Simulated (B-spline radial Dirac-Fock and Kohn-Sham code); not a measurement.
Level of theory: Dirac-Fock energy differences between relaxed states, corrected for Breit and QED terms; a B-spline atomic structure program. Correlation and solid-state effects are left out.

Question: An atom or ion in its tabulated ground configuration has these computed binding energies (the last is its least bound level). Which is it?

```
level  binding energy (eV)
3d3/2               4630.6
4d3/2               1044.7
4d5/2                981.6
5p3/2                280.1
6p1/2                47.01
6p3/2                32.59
   7s                11.38
```

Answer: Es⁺: Z = 99 with 98 electrons, [Rn] 5f11 7s1.

Question: An atom or ion in its tabulated ground configuration has these computed binding energies (the last is its least bound level). Which is it?

```csv
level,binding energy (eV)
L1,3330.0
L2,3086.3
L3,2981.0
M1,922.2
M2,828.1
M3,809.0
"M4,5",650.6
```

Answer: Mo¹⁶⁺: Z = 42 with 26 electrons, [Ar] 3d8.
